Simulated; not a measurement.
Input: A basis named .json is the Basis Set Exchange file of that set.

Input:
```yaml
crystal:
  periodic: [false, false, false]
  atoms:
    - {symbol: Ni, position_ang: [0.00000000, 0.00000000, 0.00000000]}
basis:
  gaussian:
    orbitals: def2-QZVPP.json
hamiltonian:
  xc: {name: PBE0}
magnetization: {spin_polarized: true, initial_magnetization: 2}
scf: {lower_state_search: full}
```

Question: Predict the final energy.

Answer: -1508.07435 Eh (PBE0/def2-QZVPP). The basis has 100 functions.
